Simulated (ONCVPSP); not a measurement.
# radium (Ra): one change to an ONCV potential, before and after

| Property | Result |
| --- | --- |
| Element | radium (Ra) |
| Generator | ONCVPSP 4.0.1 |
| Type | optimised norm-conserving Vanderbilt (ONCV) |
| Functional | PBE |
| Relativity | fully relativistic |
| Frozen core | [Xe] 4f14 5d10 |
| Valence charge | 10 |
| Reference configuration | 6s2 6p6 7s1.75 (charge +0.25) |
| Partial waves | 6s+7s: rc 2.75 bohr, ncon 4, nbas 7, qcut 5.3 1/bohr, 2 projectors; 6p: rc 2.80 bohr, ncon 4, nbas 7, qcut 5.9 1/bohr, 2 projectors, debl 1.4 Ha; d scattering state at 0.38 Ha: rc 2.45 bohr, ncon 4, nbas 7, qcut 3.4 1/bohr, 2 projectors, debl 0.8 Ha |
| Local potential | polynomial inside 2.45 bohr (lpopt 3, dvloc0 0 Ha) |
| Core correction | Teter function, fcfact 4.25, rcfact 1.65 |

Open shells are filled in proportion to 2j + 1.

In the d channel the program set the typed energies aside and used 0.050, 0.850 Ha (j = l + 1/2; the other j can differ).

All-electron outer shells of the reference configuration (PBE, scalar-relativistic, ld1.x):

| shell | level (eV) | outermost node (bohr) | outermost maximum (bohr) |
| --- | --- | --- | --- |
| 6s | -36.29 | 0.86 | 1.53 |
| 6p | -17.89 | 0.98 | 1.84 |
| 7s | -4.33 | 2.00 | 4.00 |

Change: s: qcut 5.1; p: qcut 5.7; d: qcut 3.3.

Cutoffs: the cutoffs (Ha) at which the residual kinetic energy of the hardest occupied pseudo-wave falls to 1 and 0.1 mHa per electron; they do not see the model core or the augmentation charge, which bear on the density cutoff. Errors are all-electron minus pseudo energies relative to the spin-unpolarised reference configuration.

Task: Predict the effect on cutoff, ghosts and configuration errors.

Result: The potential gets neither clearly harder nor softer (9.0 Ha and 11 Ha → 8.5 Ha and 11 Ha); the lowest positive-energy flag moves from none to p1/2 at 54.7 eV; the errors of the 4 common tests hardly move; the range in which the p1/2 phases agree narrows (upper end 2.9 → 1.6); neither file shows a bound ghost.

| quantity | base | changed |
| --- | --- | --- |
| cutoff, loose | 9.0 Ha | 8.5 Ha |
| cutoff, tight | 11 Ha | 11 Ha |
| loose cutoff by channel | s 8.1 Ha, p 9.0 Ha | s 7.7 Ha, p 8.5 Ha |
| bound ghosts | none | none |
| GHOST(+) flags under 300 eV | none | p1/2 at 54.7 eV |
| error for 6s2 6p6 7s2, meV [ΔE -0.95 eV] | -0.2 | -0.2 |
| error for 6s2 6p6 7s1, meV [ΔE 4.49 eV] | -3.8 | -3.9 |
| error for 6s2 6p6 7s0, meV [ΔE 14.62 eV] | -44 | -46 |
| error for 6s2 6p6 6d0.5 7s1.5, meV [ΔE 0.04 eV] | -1.6 | -1.6 |
| s: phases at 2.80 bohr within 0.05 rad from the reference energy up to (Ha; the scan ends near 5) | 2.5 | 2.0 |
| p3/2: phases at 2.85 bohr within 0.05 rad from the reference energy up to (Ha; the scan ends near 5) | 4.4 | 4.4 |
| p1/2: phases at 2.85 bohr within 0.05 rad from the reference energy up to (Ha; the scan ends near 5) | 2.9 | 1.6 |
| d5/2: phases at 2.48 bohr within 0.05 rad from the reference energy up to (Ha; the scan ends near 5) | 2.5 | 2.5 |
| d3/2: phases at 2.48 bohr within 0.05 rad from the reference energy up to (Ha; the scan ends near 5) | 2.5 | 2.5 |
| rms error of d²Exc/dni dnj with the model core, mHa | 0.87 | 0.84 |

Time and hardware: of two timed runs behind this, the shorter needed 6.3 s of wall time and the longer 6.4 s, on one thread (processor not recorded).
